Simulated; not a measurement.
Someone meant to run CCSD/STO-3G on C$_{5}$H$_{4}$N (SMILES [c]1ccncc1), doublet (typed; the unrestricted solution is spin-contaminated), at a GFN2-xTB geometry.

Here is a job for the program.
Input:
```yaml
crystal:
  periodic: [false, false, false]
  atoms:
    - {symbol: C, position_ang: [0.06233930, 1.39680588, -0.06223702]}
    - {symbol: C, position_ang: [-1.15957605, 0.78699333, -0.04497465]}
    - {symbol: C, position_ang: [-1.16312025, -0.61116302, 0.01781070]}
    - {symbol: N, position_ang: [-0.05878716, -1.31721482, 0.05869071]}
    - {symbol: C, position_ang: [1.10409840, -0.71131042, 0.04111432]}
    - {symbol: C, position_ang: [1.22512175, 0.68165664, -0.02046351]}
    - {symbol: H, position_ang: [-2.09164101, 1.32869080, -0.07704195]}
    - {symbol: H, position_ang: [-2.09361020, -1.16255248, 0.03486539]}
    - {symbol: H, position_ang: [1.98180677, -1.34257147, 0.07675460]}
    - {symbol: H, position_ang: [2.20177569, 1.13904234, -0.03291203]}
basis:
  gaussian:
    orbitals: STO-3G
magnetization: {spin_polarized: true, initial_magnetization: 1}
correlation: {method: MP2.5}
```

It wrote (shortened):

```
Error: YAML parse error: error: line 18 column 23: unknown variant `MP2.5`, expected one of mp2, rpa, ccsd, ccsd_t, bccd, bccd_t, ccsdt, ccsdt_q, ccsdt_q_b, ccsdtq, fci, sc_nevpt2, fic_nevpt4_sd, fic_mrcisd_q, fic_mrcisd_q_relaxed
  --> <input>:18:23
   |
16 |     orbitals: STO-3G
17 | magnetization: {spin_polarized: true, initial_magnetization: 1}
18 | correlation: {method: MP2.5}
   |                       ^ unknown variant `MP2.5`, expected one of mp2, rpa, ccsd, ccsd_t, bccd, bccd_t, ccsdt, ccsdt_q, ccsdt_q_b, ccsdtq, fci, sc_nevpt2, fic_nevpt4_sd, fic_mrcisd_q, fic_mrcisd_q_relaxed
```

Question: What went wrong, and how is it mended?

Answer: The input names MP2.5, a perturbation method that some other programs offer but the program does not, instead of the CCSD that was meant. The program stops before any SCF cycle: `Error: YAML parse error: error: line 18 column 23: unknown variant 'MP2.5', expected one of mp2, rpa, ccsd, ccsd_t, bccd, bccd_t, ccsdt, ccsdt_q, ccsdt_q_b, ccsdtq, fci, sc_nevpt2, fic_nevpt4_sd, fic_mrcisd_q, fic_mrcisd_q_relaxed`. Mend: ccsd.
```diff
 magnetization: {spin_polarized: true, initial_magnetization: 1}
-correlation: {method: MP2.5}
+correlation: {method: ccsd}
```
The mended run converges to -243.36173 Eh on the lowest unrestricted determinant found (⟨S²⟩ = 1.70). The program flags this result as in doubt, because among natural orbitals full CI differs from CCSD by -0.233 eV.
